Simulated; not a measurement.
Total energies of `[BH]1C=[CH][AlH]1`.

```tsv
atom	x (Å)	y (Å)	z (Å)
B1	0.117	-0.640	-1.121
C2	0.588	0.631	-0.397
C3	0.308	0.454	0.936
Al4	-1.152	-0.755	0.510
H5	0.650	-1.153	-2.056
H6	1.215	1.442	-0.775
H7	0.843	1.002	1.711
H8	-2.569	-0.980	1.192
```

Total charge 0; spin multiplicity 1. The geometry is a stationary point of PBE0-D4/def2-TZVP. Basis def2-TZVPP.

RPA on PBE orbitals: Hartree–Fock energy of these orbitals -344.58963 Eh, correlation -0.84320 Eh (frozen core).

| functional | energy without D4 (Eh) | D4 term (kJ/mol) |
| --- | --- | --- |
| LDA (SPW92) | -343.77631 | – |
| PBE | -345.56737 | -14.7 |
| revPBE | -345.77552 | -44.5 |
| r2SCAN | -345.76052 | -3.3 |
| B97M-V | -345.81737 | – |
| B3LYP | -345.88752 | -24.1 |
| r2SCAN0 | -345.74657 | -4.0 |
| HSE06 (plane-wave form) | -345.59382 | -11.5 |
| BHLYP | -345.79626 | -19.2 |
| CAM-B3LYP | -345.79327 | -12.5 |
| LC-ωPBE | -345.68464 | – |
| ωB97X-V | -345.78637 | – |
| ωB97M-V | -345.78898 | – |
| B2PLYP | -345.63968 | – |

Task: Give the same for BLYP, PBE0, r2SCANh, PBE-QIDH. (Best estimate.)

Result: the program gave:
```csv
functional,energy without D4 (Eh),D4 term (kJ/mol)
BLYP,-345.80987,-32.8
PBE0,-345.60641,-12.3
r2SCANh,-345.75462,-3.6
PBE-QIDH,-345.49732,–
```

B3LYP takes the VWN-RPA correlation (the form of Gaussian; ORCA's B3LYP/G). HSE06 is the plane-wave form, built on full-range PBE exchange. The double hybrids freeze the cores in their second-order part.

LC-ωPBE has ω = 0.4 bohr⁻¹.

Wall times of runs on this molecule (8 atoms): PBE0-D4/def2-TZVPP single point, 1.4 s; LC-wPBE/def2-TZVPP single point, 1.6 s; B97M-V/def2-TZVPP single point, 3.9 s; wB97M-V/def2-TZVPP single point, 5.5 s; PBE0-D4/def2-TZVP relaxation, 16 s; PBE0-D4/def2-TZVP vibrational analysis, 57 s. They ran on 2 threads of Intel Xeon Platinum 8581C. The hosts were shared, and the program was a development build.
